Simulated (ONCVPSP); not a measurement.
**Hardness and transferability of assorted potentials**

Generated with ld1.x 7.5 (TM, RRKJ, ultrasoft, PAW), atompaw 4.2 or ONCVPSP 4.0.1. The cutoff is in Ry: for ld1.x and atompaw files where the sum of valence levels is converged to 10 mRy in a Bessel basis, for ONCV files where the hardest occupied wave has 1 mHa per electron of residual kinetic energy. The error is the largest all-electron minus pseudo excitation energy over each file’s own test configurations (ionisations up to +4, promotions, holes and added fractions of an electron), all of which were solved. The labels leave out finer settings (local radius, basis sizes, second energies), which also bear on the numbers. Spin-polarised tests are not counted. The rows are a selection from randomly drawn settings: files with unsolved tests, undetermined cutoffs or missed reference levels are left out.

A true bound ghost makes a file unfit for plane-wave use even where its test errors are small: the radial tests pick states by their node count and pass the ghost by.

```csv
element,potential,cutoff (Ry),largest error (meV),bound ghosts
C,"ONCV, LDA (Perdew-Wang 92), scalar-relativistic, rc 0.85/1.75 (sp), local s, core correction yes, reference 2s2 2p2, qcut 6.9/9.5, projectors 0/2",43,+112,none
O,"ONCV, PBE, scalar-relativistic, rc 0.60/1.65/1.40 (spd), local smoothed, core correction yes, reference 2s2 2p4, qcut 12.2/7.7/7.5, projectors 2/2/3",82,+1355,"s, d"
Sr,"ONCV, PBEsol, scalar-relativistic, rc 2.25/2.95/2.25 (spd), local d, core correction no, reference 4s2 4p6 5s1 5p1, qcut 5.4/5.7/3.7, projectors 2/2/0",19,-1.1,p
Mo,"ONCV, PBE, scalar-relativistic, rc 1.55/1.15/2.45 (spd), local smoothed, core correction yes, reference 4s2 4p6 4d4, qcut 8.7/6.9/5.8, projectors 2/2/2",100,+44,none
Te,"ONCV, LDA (Perdew-Wang 92), scalar-relativistic, rc 0.92/1.45/0.90 (spd), local smoothed, core correction yes, reference 4s2 4p6 4d10 5s2 5p4, qcut 9.5/12/12.7, projectors 2/2/1",382,-27,none
Pu,"ONCV, PBEsol, scalar-relativistic, rc 2.20/2.00/3.75/1.60 (spdf), local smoothed, core correction yes, reference 5f5 6s2 6p6 6d1 7s2, qcut 6.2/3.5/4.3/8.7, projectors 2/2/2/2",73,-56,s
Am,"ONCV, PBE, scalar-relativistic, rc 2.40/2.35/0.80/1.65 (spdf), local smoothed, core correction no, reference 5d10 5f7 6s2 6p6 7s0.5, qcut 3.9/4.6/12.3/12.3, projectors 2/2/1/1",146,+71,"s, p"
```

Task: Fill in the row for O: ONCV, PBE, scalar-relativistic, rc 0.90/1.25/0.90 (spd), local d, core correction yes, reference 2s2 2p4, qcut 7.6/8.6/10.1, projectors 2/2/0.

Result: cutoff 112 Ry, largest error +1916 meV, bound ghosts: none.

Task: Fill in the row for Ac: ONCV, LDA (Perdew-Zunger), scalar-relativistic, rc 2.75/2.35/4.00/4.10 (spdf), local smoothed, core correction yes, reference 6s2 6p6 6d2 7s1, qcut 4.3/5.7/3.7/2.4, projectors 2/1/1/2.

Result: cutoff 22 Ry, largest error +67 meV, bound ghosts: f.

Timing: 9 timed runs behind this needed 1.9 to 8.3 s of wall time each (median 4.9 s), on one thread (processor not recorded).
